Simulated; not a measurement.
Reactions of `CCB(O)OC`.

Gas-phase electronic energies from the program, PBE0-D4/def2-TZVP geometries. CCSD(T)/CBS is the MP2 limit (def2-TZVPP, def2-QZVPP) plus CCSD(T) − MP2 in def2-TZVPP, frozen cores. This one scheme is used for every species. DFT in def2-TZVPP. Triplets are unrestricted, without spin–orbit coupling. def2 core potentials past Kr. For Br, Ga, Mg, Se, Sn, Ti outer-core shells are correlated without core-valence functions, which leaves a few kJ/mol of doubt a bond. Scalar relativity is left out up to krypton. One conformer a species, not always the lowest.

```tsv
reaction	r2SCAN-D4 (kJ/mol)	MP2/CBS(def2) (kJ/mol)	PBE-D4 (kJ/mol)	CCSD(T)/CBS(def2) (kJ/mol)
`CCB(O)OC` → `[CH2]` (triplet) + `COB(C)O`	402	438	431	426
`CCB(O)OC` + `C[S][SnH2][Cl]` → `CCBO` + `C[O][SnH]([Cl])[S]C`	117	105	111	108
`CCB(O)OC` + `[NH2][Ga]([F])[SH]` → `COB(N)O` + `C[CH2][Ga]([F])[SH]`	-48	-46	-50	-46
`CCB(O)OC` → `COB(C)OC`	42	50	42	45
`CCB(O)OC` + `BrC1=C[SiH2]1` → `COB(O)Br` + `CCC1=C[SiH2]1`	-100	-105	-94	-102
`CCB(O)OC` + H₂O → `CCB(O)O` + CH₃OH	0	6	0	5
`CCB(O)OC` + `[OH][Ti]([F])([Cl])[SeH]` → `CCB(O)O` + `C[O][Ti]([F])([Cl])[SeH]`	-23	-27	-24	-24
`CCB(O)OC` + `[OH][Ga]([Cl])[O][SiH3]` → `CCB(O)O[SiH3]` + `C[O][Ga]([OH])[Cl]`	15	16	13	16
`CCB(O)OC` + `[OH][Mg][SH]` → `C[S][Mg][OH]` + `CCB(O)O`	-21	-29	-24	-23
`CCB(O)OC` + propane → `COB(O)C(C)C` + ethane	7	5	6	6
```

Largest T1 diagnostic: 0.023, for `[OH][Ti]([F])([Cl])[SeH]`.

Wall-clock times of runs on species here (3 to 18 atoms): PBE0-D4/def2-TZVPP single point (26 runs), 0.2 to 22 s each on 2 to 4 threads, plus one NVIDIA H100 GPU for 6 of the runs; PBE0-D4/def2-TZVP vibrational analysis (15 runs), 0.8 s to 5.9 min each on 2 to 4 threads. They ran on various AMD EPYC, Arm Neoverse and Intel Xeon processors (where recorded). Some hosts and some GPUs were shared, and the program was a development build.
